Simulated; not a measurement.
All-electron atom: Fl in [Rn] 5f14 6d10 7s2 7p(up 1, down 1) (spins set by hand, not the high-spin state).

Method: scalar-relativistic Kohn-Sham, SCAN, spin-polarised, spherical densities, finite nucleus; meta-GGA in the generalised Kohn-Sham scheme; Fermi nuclear charge, rms radius 6.1 fm (estimated from 0.836 A^(1/3) + 0.57 fm); computed with a radial shooting solver on a logarithmic mesh with Libxc functionals.

Energy parts (hartree):
| part | energy |
|---|---|
| total | -49238.2422 |
| kinetic | 66245.0674 |
| electron-nucleus | -132181.9551 |
| Hartree | 17405.7577 |
| exchange-correlation | -707.1122 |

Orbitals (lengths in bohr, moments of r in powers of bohr):
orbital	occ.	eigenvalue (hartree)	<r^4>	<1/r>	<r^2>	<r>
1s	2	-7424.037	5.537e-08	196.4	0.0001318	0.009467
2s	2	-1526.956	6.638e-06	46.37	0.001909	0.03977
2p	6	-1131.504	8.420e-06	32.17	0.002034	0.04059
3s	2	-411.8481	0.0002375	16.42	0.01248	0.1041
3p	6	-306.4395	0.0003651	12.61	0.01525	0.1144
3d	10	-244.7048	0.0002979	11.29	0.01311	0.1060
4s	2	-119.1375	0.004421	7.148	0.05573	0.2221
4p	6	-85.03297	0.007364	5.749	0.07143	0.2508
4d	10	-61.46548	0.009011	5.125	0.07727	0.2594
4f	14	-39.96738	0.008116	4.753	0.06962	0.2459
5s	2	-31.52851	0.06342	3.380	0.2143	0.4379
5p	6	-20.18362	0.1168	2.749	0.2890	0.5078
5d	10	-11.51770	0.1976	2.356	0.3685	0.5708
5f	14	-3.63714	0.4487	1.928	0.5231	0.6719
6s	2	-5.93796	1.066	1.553	0.8748	0.8865
6p	6	-2.85644	2.711	1.186	1.373	1.109
6d	10	-0.63821	12.83	0.8366	2.755	1.547
7s	2	-0.57462	46.00	0.5827	5.470	2.201
7p	2	-0.12455	344.7	0.3606	14.07	3.483

The highest occupied level is 7p at -3.389 eV. The density falls to 0.001 e/bohr^3 at r = 4.80 bohr. Summed over all electrons, <r^2> = 92.33 bohr^2, which gives a Langevin (diamagnetic) susceptibility term of -73.1 x 10^-6 cm^3/mol.

Cost: the calculation behind this took 0.32 s (wall time) on one thread (processor not recorded).
